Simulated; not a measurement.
## Reading a saddle point

A first-order saddle point of CH$_{9}$AsOSi, singlet, PBE0-D4/def2-TZVP, with one imaginary mode of 375i cm⁻¹:

```xyz
13
angstrom
Si -0.5166 -0.5882 0.6514
O 1.2998 -0.8399 0.6922
H -1.2599 -1.7459 0.1135
H -0.5315 -0.8107 2.1415
C -1.2361 1.1241 0.4766
H 1.4877 -0.5487 -0.2938
As 0.3276 -0.2689 -2.0611
H 1.8328 -0.4663 1.4131
H -1.6528 1.2983 -0.5155
H -2.0126 1.2677 1.2335
H -0.4608 1.8752 0.6519
H 1.4539 -1.2332 -2.4264
H 1.2683 0.9362 -2.0768
```

Program: an electronic-structure code. Basis: def2-TZVPP and def2-QZVPP. Cores are frozen in the correlated methods. Filled d shells of the heavier atoms are correlated. The def2 sets are not built for correlating such inner shells, so the correlated values are less sure here. Extrapolation: Hartree–Fock as exp(−7.88 √X), correlation as X^−2.97.

Question: Which contacts change along the imaginary mode, and what lies on either side? (Judge from chemistry; the calculation decides.)

Answer: The calculation gives: The step is CH₆OSi ([CH3][SiH2][OH]) + AsH₃ → CH₇AsSi ([CH3][SiH2][AsH2]) + H₂O, with the molecules in contact on both sides. Shortening one way: Si1–As7, O2–H6; lengthening the same way: Si1–O2, H6–As7.
```tsv
pair	one side (Å)	saddle (Å)	other side (Å)
Si1–As7	3.93	2.86	2.37
O2–H6	3.16	1.05	0.96
Si1–O2	1.66	1.83	3.53
H6–As7	1.52	2.13	4.19
```

Question: Which side is lower, and how far does the saddle lie above each? (To be estimated.)

Answer: Computed: The side with Si1–O2, H6–As7 short is lower by 56.9 kJ/mol; the saddle lies 201.7 kJ/mol above it and 144.8 kJ/mol above the other (CCSD(T) at an estimated basis limit (MP2 extrapolated from triple and quadruple zeta, plus CCSD(T) − MP2 in triple zeta); electronic energies).

The T1 diagnostic stays at or below 0.012.

Labels in which every atom is bracketed show which atoms are joined, not bond orders.

For scale, one of the runs: CCSD(T)/def2-TZVPP, 278 basis functions, launched by `dft run in.yaml --threads 8 --pin off --events-out ev --progress --plain --max-ram 19148MiB`. Time: 3.1 min of wall clock on 8 CPU threads of an Arm Neoverse V2; the host was shared. Peak host memory: 7.8 GiB.
